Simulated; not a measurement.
Tl I, configuration [Hg] 6p1 (the NIST ground configuration). Calculated with a radial shooting solver on a logarithmic mesh with Libxc functionals: Dirac Kohn-Sham, PBE, spin-unpolarised, spherical densities, point nucleus; open shells fill j = l - 1/2 first.

Normalised radial functions P(r) = r R(r) (large component), r in bohr:

```
   r/bohr * 6s1/2, o 6p3/2 (the largest magnitude, 0.722, reaches the edge; | marks zero, & curves that meet)
 0.000621                             o*
0.0007287                             o*
0.0008552                             o*
 0.001004                             o*
 0.001178                             o*
 0.001382                             o*
 0.001622                             o *
 0.001903                             o *
 0.002233                             o *
 0.002621                             o *
 0.003076                             o *
 0.003581                             o *
 0.004202                             o  *
 0.004931                             o  *
 0.005787                             o  *
 0.006791                             o  *
 0.007969                             o  *
 0.009352                             |o *
  0.01097                             |o*
  0.01288                             |o*
  0.01511                             |&
  0.01774                             *o
  0.02081                            *| o
  0.02442                           * | o
  0.02866                          *  | o
  0.03363                          *  | o
  0.03947                         *   | o
  0.04632                         *   | o
  0.05436                         *   | o
  0.06379                           * |o
  0.07485                             &
  0.08784                            o| *
   0.1023                           o |   *
     0.12                          o  |     *
   0.1408                          o  |     *
   0.1653                          o  |   *
   0.1939                            o*
   0.2276                         *   |o
   0.2671                      *      |  o
   0.3134                     *       |    o
   0.3678                       *     |    o
   0.4316                            *|  o
   0.5065                             o    *
   0.5944                         o   |          *
   0.6975                      o      |            *
   0.8186                     o       |          *
   0.9606                      o      |    *
    1.127                         *o  |
    1.323               *             |o
    1.552        *                    |      o
    1.822   *                         |           o
    2.138  *                          |               o
    2.509    *                        |                 o
    2.921        *                    |                  o
    3.427             *               |                  o
    4.022                  *          |                 o
     4.72                      *      |               o
    5.539                         *   |            o
      6.5                           * |         o
    7.628                            *|      o
    8.951                             *   o
     10.5                             *  o
    12.33                             *o
    14.47                             *o
```

6s1/2: eigenvalue -9.120 eV, 5 radial nodes at r = 0.0190, 0.0767, 0.198, 0.446, 1.05 bohr, <r> = 2.49 bohr, 90 % of the charge inside 3.71 bohr. 6p3/2 (empty): eigenvalue -1.848 eV, 4 radial nodes at r = 0.0729, 0.207, 0.495, 1.27 bohr, <r> = 4.14 bohr, 90 % of the charge inside 6.56 bohr.

Time and hardware: the calculation behind this needed 0.22 s of wall time on one thread (processor not recorded).
